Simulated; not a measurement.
C6H16Sn can be A, `C[CH](C)[SnH2][CH](C)C`, or B, `C[CH2][SnH]([CH2]C)[CH2]C`.

Isolated molecules relaxed with PBE0-D4/def2-TZVP; ΔE leaves out vibrations. CCSD(T)/CBS is the MP2 limit (def2-TZVPP, def2-QZVPP) plus CCSD(T) − MP2 in def2-TZVPP, frozen cores. DFT in def2-TZVPP. B3LYP here is the variant with VWN-RPA as its local correlation; programs differ in this. def2 core potentials past Kr. For Sn outer-core shells are correlated without core-valence functions, which leaves a few kJ/mol of doubt a bond. Each species was taken in one conformer, which may not be the lowest.

(1) Which is lower in electronic energy at CCSD(T)/CBS, and by how much? (An estimate is asked.)

(2) Give E(B) − E(A) in kcal/mol with LDA (SPW92), BLYP-D4, ωB97M-V, B3LYP-D4, B3LYP, CCSD(T)/def2-TZVPP, PBE-D4. (Estimate.)

Largest T1 diagnostic: 0.011.

Results:

(1) Computed: B, by 5.6 kcal/mol.

(2) The calculation gave: LDA (SPW92) -1.3, BLYP-D4 -4.6, ωB97M-V -4.4, B3LYP-D4 -4.7, B3LYP -5.6, CCSD(T)/def2-TZVPP -4.6, PBE-D4 -4.3. None reverses the order clearly.

Leaving LDA and LC-ωPBE aside and taking each functional with its dispersion term where it has one, the values, not all of them listed here, spread over 3.0 kcal/mol, from B2PLYP to B97M-V. LDA lies +3.6 kcal/mol from PBE without D4. From BLYP to BHLYP (50 % exact exchange), in def2-TZVPP and without D4, E(B) − E(A) moves by +1.0 kcal/mol.

Wall times of runs on species here (23 atoms): LC-wPBE/def2-TZVPP single point (2 runs), 2.6 to 3.2 s each; BLYP-D4/def2-TZVPP single point (2 runs), 3.8 to 4.7 s each; B97M-V/def2-TZVPP single point (2 runs), 4.4 to 6 s each; CCSD(T)/def2-TZVPP single point (2 runs), 22 to 23 s each. They ran on one NVIDIA H100 GPU, with 4 threads of AMD EPYC 7R13. The hosts and some GPUs were shared with other jobs. The program was a development build.
